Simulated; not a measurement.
Cr2+, 22 electrons, occupied as [Ar] 3d4 (the NIST ground configuration). All-electron calculation, scalar-relativistic Kohn-Sham, RPBE, spin-polarised, spherical densities, finite nucleus; open shells are filled with parallel spins first; Fermi nuclear charge, rms radius 3.6452 fm. Program: a radial shooting solver on a logarithmic mesh with Libxc functionals.

Unscreened Slater integrals over Kohn-Sham orbitals (hartree). They are taken over the spin-up orbitals.

| integral | value |
|---|---|
| F0(3d,3d) | 0.76616 |
| F2(3d,3d) | 0.35204 |
| F4(3d,3d) | 0.21854 |
| F0(3d,3p) | 0.84421 |
| F2(3d,3p) | 0.39656 |
| G1(3d,3p) | 0.49376 |
| G3(3d,3p) | 0.29743 |
| F0(3d,3s) | 0.86616 |
| G2(3d,3s) | 0.37347 |
| F0(3d,2p) | 1.0796 |
| F2(3d,2p) | 0.18834 |
| G1(3d,2p) | 0.13306 |
| G3(3d,2p) | 0.075364 |
| F0(3p,3p) | 0.94637 |
| F2(3p,3p) | 0.47413 |
| F0(3p,3s) | 0.97384 |
| G1(3p,3s) | 0.64633 |
| F0(3p,2p) | 1.2881 |
| F2(3p,2p) | 0.25010 |
| G0(3p,2p) | 0.097517 |
| G2(3p,2p) | 0.10153 |
| F0(3s,3s) | 1.0041 |
| F0(3s,2p) | 1.3368 |
| G1(3s,2p) | 0.10831 |
| F0(2p,2p) | 3.5144 |
| F2(2p,2p) | 1.6513 |

Derived for the open shells (J is the average intra-shell exchange parameter used in DFT+U). 3d: Racah B = F2/49 - 5 F4/441 = 0.004707 hartree, C = 35 F4/441 = 0.01734 hartree, C/B = 3.69, F4/F2 = 0.621, J = (F2 + F4)/14 = 0.04076 hartree.

The calculation behind this needed 0.15 s of wall time on one thread (processor not recorded).
